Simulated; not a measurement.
Lu3+, 68 electrons, occupied as [Kr] 4d10 4f14 5s1.5 5p6 6p0.5 (fractional occupations, a model configuration). Calculated with a radial shooting solver on a logarithmic mesh with Libxc functionals: Dirac Kohn-Sham, BP86, spin-unpolarised, spherical densities, point nucleus; open shells fill j = l - 1/2 first.

X-ray form factor f0, the Fourier transform of the density (f0(0) = 68):

sin(theta)/lambda (1/angstrom),f0 (electrons)
0.05,67.343
0.1,65.541
0.15,62.947
0.2,59.885
0.25,56.590
0.3,53.238
0.4,46.879
0.5,41.368
0.6,36.713
0.8,29.353
1,23.989
1.25,19.529
1.5,16.772
2,13.270

Timing: the calculation behind this needed 0.31 s of wall time on one thread (processor not recorded).
